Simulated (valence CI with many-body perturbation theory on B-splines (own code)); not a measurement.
## E1 transitions of Fr⁵⁺

Method: valence CI with perturbative core correlation (CI+MBPT): four valence electrons over a frozen Dirac-Fock core [Xe] 4f14 5d10, radial functions for each j: 11 s, 11 p, 10 d, 8 f, 5 g, 2 h, with the one-electron correlation potential Σ1, the two-electron term Σ2, the three-electron term Σ3, Breit, model QED; selected CI, second order for the rest, scaled by the run's own slope (own B-spline code, finite nucleus).

Against measured spectra of neutral and singly charged lanthanides and actinides this method errs by a few hundred cm⁻¹ within a configuration and by up to about 5,000 between configurations. No measured spectrum was set against this ion. As an estimate, levels hold to about 250 cm⁻¹ or 0.2 % of their energy and the worst to 1 %, as in measured heavy ions of charge 2 to 7; those with d or f electrons hold less well. The list stops below the first excitations out of the core.

Lines 201 to 250 of 375 in falling wavelength, among levels below 39.876 eV, chosen from the strongest by gf and those to the six lowest levels. Wavelengths and rates use the calculated energies, so an error of 400 cm⁻¹ moves a line at 1628 Å by 0.65 % and its rate by three times that or more. Electric multipoles are in the length gauge, E1 and E2 with the static RPA response of the core. Weak lines are less certain than strong ones. Lines between different terms over intervals too small for the method are left out, as are lines whose strength nearly cancels. The highest levels of a list are the least certain.

Levels are named by their leading jj configuration (3d3/2^4 stands for four electrons in 3d with j = 3/2), which in mixed levels can hold well under half, so a name can repeat and another be missing. Letters in brackets count levels of one name in rising energy.

```csv
λ vac (Å),Upper,Lower,A (s⁻¹),S (a.u.)
1628,(6s^2 6p1/2 7p3/2) J=2,(6s^2 6p1/2 7s) J=1,6.36e+08,6.77e+00
1624,(6s^2 6p3/2 6d3/2) J=2,(5f5/2 6s^2 6p1/2) J=3,3.80e+05,4.02e-03
1624,(6s 6p1/2^2 6d3/2) J=2,(6s^2 6p3/2 6d5/2) J=2,6.72e+04,7.10e-04
1616,(6s^2 6p3/2 6d3/2) J=3,(5f5/2 6s^2 6p1/2) J=3,1.32e+05,1.93e-03
1603,(6s^2 6p1/2 7p3/2) J=1,(6s 6p1/2 6p3/2^2) J=2 [b],1.04e+08,6.34e-01
1592,(5f7/2 6s 6p1/2^2) J=4,(5f7/2 6s^2 6p3/2) J=5,2.74e+06,4.91e-02
1584,(5f7/2 6s^2 6p3/2) J=2,(6s 6p1/2 6p3/2^2) J=3,3.09e+06,3.03e-02
1580,(5f5/2 6s 6p1/2^2) J=3,(5f5/2 6s^2 6p3/2) J=3,5.66e+05,7.72e-03
1578,(6s^2 6p1/2 7p3/2) J=2,(6s 6p1/2 6p3/2^2) J=2 [b],2.29e+07,2.23e-01
1561,(5f7/2 6s 6p1/2^2) J=4,(5f7/2 6s^2 6p3/2) J=4,7.95e+05,1.34e-02
1557,(5f5/2 6s^2 6p3/2) J=1,(6s 6p1/2 6p3/2^2) J=2 [a],5.94e+05,3.32e-03
1505,(6s^2 6p1/2 7p1/2) J=0,(6s^2 6p1/2 6d3/2) J=1,8.52e+08,1.43e+00
1499,(6s^2 6p3/2 6d5/2) J=1,(5f5/2 6s^2 6p1/2) J=2,6.19e+05,3.09e-03
1499,(5f7/2 6s 6p1/2^2) J=4,(5f5/2 6s^2 6p3/2) J=3,2.66e+03,3.98e-05
1490,(6s^2 6p1/2 7p3/2) J=1,(6s 6p1/2 6p3/2^2) J=1 [a],2.71e+06,1.33e-02
1469,(6s^2 6p1/2 7p3/2) J=2,(6s 6p1/2 6p3/2^2) J=1 [a],8.18e+07,6.40e-01
1464,(6s^2 6p3/2 6d5/2) J=3,(5f5/2 6s^2 6p1/2) J=2,3.81e+06,4.13e-02
1449,(6s^2 6p3/2 6d5/2) J=3,(5f7/2 6s^2 6p1/2) J=4,2.40e+05,2.53e-03
1449,(5f7/2 6s^2 6p3/2) J=2,(6s^2 6p1/2 6d3/2) J=2,1.22e+06,9.15e-03
1409,(6s^2 6p3/2 6d5/2) J=3,(5f7/2 6s^2 6p1/2) J=3,5.17e+05,4.99e-03
1373,(5f7/2 6s^2 6p3/2) J=2,(6s 6p1/2 6p3/2^2) J=2 [a],3.83e+05,2.44e-03
1361,(6s 6p3/2^3) J=2,(5f5/2 6s^2 6p1/2) J=2,7.49e+04,4.66e-04
1358,(6s^2 6p1/2 7p3/2) J=1,(6s 6p1/2 6p3/2^2) J=0,5.22e+07,1.94e-01
1338,(6s^2 6p1/2 7p3/2) J=1,(6s^2 6p1/2 6d5/2) J=2,9.60e+08,3.40e+00
1331,(6s 6p1/2^2 6d3/2) J=1,(6s 6p1/2 6p3/2^2) J=1 [b],8.88e+05,3.10e-03
1323,(6s^2 6p1/2 7p3/2) J=2,(6s^2 6p1/2 6d5/2) J=3,8.47e+08,4.84e+00
1321,(6s^2 6p1/2 7p3/2) J=2,(6s^2 6p1/2 6d5/2) J=2,4.77e+07,2.71e-01
1320,(6s 6p1/2^2 6p3/2) J=1,(6s^2 6p3/2^2) J=2,7.99e+06,2.72e-02
1305,(6s^2 6p1/2 7p1/2) J=1,(6s^2 6p1/2 6d3/2) J=2,1.46e+09,4.80e+00
1301,(6s^2 6p3/2 6d5/2) J=3,(5f5/2 6s^2 6p1/2) J=3,5.60e+05,4.26e-03
1300,(6s 6p1/2^2 6d3/2) J=2,(6s 6p1/2 6p3/2^2) J=1 [b],1.87e+06,1.02e-02
1280,(6s^2 6p1/2 7p3/2) J=1,(6s^2 6p1/2 6d3/2) J=1,1.29e+08,3.99e-01
1265,(6s 6p1/2^2 6d3/2) J=1,(6s^2 6p1/2 7s) J=0,1.42e+03,4.26e-06
1264,(6s^2 6p1/2 7p3/2) J=2,(6s^2 6p1/2 6d3/2) J=1,5.69e+05,2.83e-03
1263,(6s^2 6p3/2 7s) J=2,(5f5/2 6s^2 6p1/2) J=2,7.04e+04,3.50e-04
1243,(6s^2 6p1/2 7p1/2) J=1,(6s 6p1/2 6p3/2^2) J=2 [a],5.53e+06,1.57e-02
1235,(5f5/2 6s^2 6p3/2) J=2,(6s 6p1/2^2 6p3/2) J=1,1.58e+05,7.35e-04
1231,(6s 6p1/2^2 6d3/2) J=1,(6s^2 6p1/2 7s) J=1,7.26e+05,2.01e-03
1222,(6s^2 6p3/2 7s) J=2,(5f7/2 6s^2 6p1/2) J=3,1.11e+06,4.98e-03
1219,(6s 6p3/2^3) J=2,(5f5/2 6s^2 6p1/2) J=3,3.35e+03,1.50e-05
1205,(6s 6p1/2^2 6d3/2) J=2,(6s^2 6p1/2 7s) J=1,1.16e+06,5.00e-03
1203,(6s 6p1/2^2 6d3/2) J=1,(6s 6p1/2 6p3/2^2) J=2 [b],3.47e+06,8.95e-03
1192,(5f5/2 6s^2 6p3/2) J=1,(6s 6p1/2^2 6p3/2) J=1,1.66e+04,4.15e-05
1185,(6s^2 6p3/2 7s) J=1,(5f5/2 6s^2 6p1/2) J=2,8.47e+06,2.09e-02
1178,(6s 6p1/2^2 6d3/2) J=2,(6s 6p1/2 6p3/2^2) J=2 [b],5.87e+05,2.37e-03
1140,(6s^2 6p3/2 7s) J=2,(5f5/2 6s^2 6p1/2) J=3,2.28e+04,8.34e-05
1138,(6s 6p1/2^2 6d3/2) J=1,(6s 6p1/2 6p3/2^2) J=1 [a],8.73e+05,1.91e-03
1128,(6s 6p3/2^3) J=1,(5f5/2 6s^2 6p1/2) J=2,2.54e+06,5.41e-03
1116,(6s 6p1/2^2 6d3/2) J=2,(6s 6p1/2 6p3/2^2) J=1 [a],1.93e+06,6.61e-03
1113,(6s^2 6p1/2 7p3/2) J=2,(6s 6p1/2 6p3/2^2) J=3,7.68e+08,2.61e+00
```

Run time: the calculation behind this took 4.3 min (wall time) on one thread of Intel Xeon at 2.3 GHz. The host was shared with other jobs, which can slow a run.
